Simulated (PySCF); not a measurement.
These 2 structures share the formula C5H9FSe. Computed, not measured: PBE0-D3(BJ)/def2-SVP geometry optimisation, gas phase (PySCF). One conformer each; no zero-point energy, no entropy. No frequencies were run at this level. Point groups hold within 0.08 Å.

Problem. Rank from lowest to highest electronic energy at this level (kJ/mol).
A. `[CH2:1]=[CH:2][C@@H:3]([CH2:4][F:5])[Se:6][CH3:7]` with C1–C2–C3–C4 133°, C2–C3–C4–F5 -60°, C2–C3–Se6–C7 67°
B. `[CH2:1]=[CH:2][Se:3][CH2:4][C@@H:5]([CH3:6])[F:7]` with C1–C2–Se3–C4 153°, C2–Se3–C4–C5 137°, Se3–C4–C5–C6 64°

Solution. B (0.0), A (5.6).

Neighbours about 10 kJ/mol apart or less (C=C[Se]C[C@@H](C)F and C=C[C@@H](CF)[Se]C) can change places with a better method, another conformer or zero-point energy.

| SMILES | E (Eh) | E rel (kJ/mol) | dipole (D) | point group | A, B, C (MHz) |
| --- | --- | --- | --- | --- | --- |
| C=C[Se]C[C@@H](C)F | -2696.19564 | 0.0 | 0.71 | C1 | 4725, 831.9, 728.3 |
| C=C[C@@H](CF)[Se]C | -2696.19351 | 5.6 | 1.64 | C1 | 2410, 1180, 852.5 |

Of two timed runs behind this (PBE0-D3(BJ)/def2-SVP geometry optimisation; inputs of 16 atoms), the shorter took 3.9 min of wall time and the longer 5.9 min, on one thread (processor not recorded).
